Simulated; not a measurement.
Shift of the 1s eigenvalue on ionisation to the NIST ground configuration of the next ion, ion minus parent (eV) across the periodic table, ions of charge +3 in their NIST ground configurations, period by period with the f blocks last; some elements are not shown. All-electron calculation, Dirac Kohn-Sham, PBE, spin-unpolarised, spherical densities, finite nucleus; open shells fill j = l - 1/2 first; Fermi nuclear charge, rms radius of each element as measured or else 0.836 A^(1/3) + 0.57 fm. Program: a radial shooting solver on a logarithmic mesh with Libxc functionals.

B -68.78  C -25.85  N -29.06  O -33.69  F -35.85  Ne -37.87
Mg -41.88  Al -43.83  Si -17.44  P -18.75  S -18.90  Cl -20.03  Ar -21.06
K -22.16  Ca -23.25  Sc -24.33  Ti -20.59  V -21.12  Cr -21.66  Mn -22.22  Fe -22.71  Co -23.26  Ni -23.81  Cu -24.36  Zn -24.91  Ga -25.45  Ge -15.64  As -16.42  Se -15.70  Br -16.38  Kr -16.82
Rb -17.48  Sr -18.13  Zr -15.14  Nb -15.62  Mo -16.12  Tc -16.63  Ru -17.03  Rh -17.54  Pd -18.04  Ag -18.55  Cd -19.06  In -19.56  Sn -13.27  Sb -13.78  Te -13.08  I -13.55  Xe -13.61
Cs -14.06  Ba -14.50  Lu -21.70  Hf -14.02  Ta -14.38  W -14.74  Re -15.11  Os -15.18  Ir -15.54  Pt -15.91  Au -16.28  Hg -16.65  Tl -17.02  Pb -12.93  Bi -13.35  Po -12.56  At -12.94  Rn -12.29
Fr -12.63  Ra -12.97  Lr -18.44  Rf -10.52  Db -12.96  Sg -13.24  Bh -13.53  Hs -11.32
La -14.94  Ce -20.16  Pr -20.21  Nd -20.30  Pm -20.41  Sm -20.54  Eu -20.69  Gd -20.68  Tb -20.83  Dy -20.98  Ho -21.13  Er -21.27  Tm -21.42  Yb -21.56
Ac -13.30  Th -15.36  Pa -15.57  U -15.82  Np -16.08  Pu -16.35  Am -16.63  Cm -16.64  Bk -16.90  Cf -17.17  Es -17.43  Fm -17.69  Md -17.94  No -18.19

Run times: 204 timed runs behind this took 0.03 to 5.3 s of wall time each (median 0.17 s), on one thread (processor not recorded).
